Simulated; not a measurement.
Reactions of C3H10N2, SMILES `CNC(C)N`.

Computed with an electronic-structure code on PBE0-D4/def2-TZVP structures; ΔE is electronic, products minus reactants. CBS: MP2 limit from def2 TZ/QZ plus the TZ coupled-cluster correction, frozen cores. This one scheme is used for every species. Functionals use def2-TZVPP. Triplets are unrestricted, without spin–orbit coupling. For Ge outer-core shells are correlated without core-valence functions, which leaves a few kJ/mol of doubt a bond. Scalar relativity is left out up to krypton. One conformer a species, not always the lowest.

```
                                                                  reaction  PBE0-D4 (kJ/mol)  CCSD/CBS(def2) (kJ/mol)  ωB97M-V (kJ/mol)  PBE-D4 (kJ/mol)
`CNC(C)N` + `[NH2][GeH]1[BH][O]1` → `[CH3][Ge]1([NH2])[BH][O]1` + `CC(N)N`               -65                      -70               -66              -64
                                                       `CNC(C)N` → `CCNCN`                10                       11                12               10
                                   `CNC(C)N` + SiH₄ → `CNC(N)[SiH3]` + CH₄               -15                       -8               -12              -20
                                         `CNC(C)N` + H₂O → `CNC(C)O` + NH₃                 1                        4                -1                0
                                                     `CNC(C)N` → `CC(N)CN`               -16                      -18               -17              -15
                                    `CNC(C)N` → `[CH2]` (triplet) + `CNCN`               444                      438               451              451
                     `CNC(C)N` + `FC([SiH3])S` → `CSC(F)[SiH3]` + `CC(N)N`               -26                      -27               -26              -27
                                    `CNC(C)N` + CH₃SH → `CSC(C)N` + CH₃NH₂               -14                      -11               -11              -18
                                             `CNC(C)N` + H₂ → `CNCN` + CH₄               -58                      -58               -56              -56
                           `CNC(C)N` + `N[SiH3]` → `CC(N)N[SiH3]` + CH₃NH₂                 8                       11                10                8
```

Problem. Give the CCSD(T)/CBS values in the same order. (Best estimate.)

Solution. Computed: -70, 12, -10, 4, -18, 450, -27, -14, -53, 11 kJ/mol.

Largest T1 diagnostic: 0.016, for `[NH2][GeH]1[BH][O]1`.

Wall-clock times of runs on species here (2 to 15 atoms): B97M-V/def2-TZVPP single point (15 runs), 0.15 to 13 s each; PBE-D4/def2-TZVPP single point (22 runs), 0.1 to 4.3 s each; PBE0-D4/def2-TZVPP single point (22 runs), 0.05 to 4.3 s each; PBE0-D4/def2-TZVP vibrational analysis (15 runs), 0.15 s to 4.3 min each; PBE0-D4/def2-TZVP relaxation (22 runs), 0.15 to 65 s each; CCSD(T)/def2-TZVPP single point (22 runs), 0.1 s to 18 min each. They ran on 2 to 4 threads of various AMD EPYC, Arm Neoverse and Intel Xeon processors (where recorded). Some hosts were shared, so the times are rough. The program was a development build.
